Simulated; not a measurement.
Reaction (redistribution): `C[CH2][Cd][NH2]` + `C[SiH2]Br` → `[NH2][Cd][Br]` + `CC[SiH2]C`

Calculated with an electronic-structure code (gas phase, PBE0-D4/def2-TZVP geometries, no zero-point term in ΔE). CCSD(T)/CBS adds triple-zeta CCSD(T) − MP2 to the extrapolated MP2 energy (def2 sets, frozen cores). Elements past krypton have def2 core potentials. For Br, Cd outer-core shells are correlated without core-valence functions, which leaves a few kJ/mol of doubt a bond. Scalar relativity is left out up to krypton. Each species was taken in one conformer, which may not be the lowest.

| species | CCSD(T)/CBS(def2) energy (Eh) |
| --- | --- |
| `C[CH2][Cd][NH2]` | -302.72102 |
| `C[SiH2]Br` | -2903.51417 |
| `[NH2][Cd][Br]` | -2796.98951 |
| `CC[SiH2]C` | -409.27248 |

Q: Work out ΔE.

A: ΔE = (-2796.98951) + (-409.27248) − (-302.72102) − (-2903.51417) = -0.02680 Eh = -70.4 kJ/mol.

Largest T1 diagnostic among the species: 0.013.

In def2-TZVPP, CCSD(T) changes the Hartree–Fock value by +37.3 kJ/mol (the triples alone add +4.8 kJ/mol) and MP2 changes it by +47.6 kJ/mol. At CCSD(T), def2-SVP lies −10.1 kJ/mol from the extrapolated value and def2-TZVPP +4.8 kJ/mol. From BLYP to BHLYP (50 % exact exchange), in def2-TZVPP and without D4, ΔE moves by −19.9 kJ/mol.

Wall-clock times of runs on species here (5 to 14 atoms): PBE0-D4/def2-TZVPP single point (4 runs), 1.2 to 3.4 s each; PBE0-D4/def2-TZVP vibrational analysis (4 runs), 21 s to 2.1 min each. They ran on 2 to 4 threads of various Arm Neoverse and Intel Xeon processors (where recorded). Some hosts were shared, and the program was a development build.
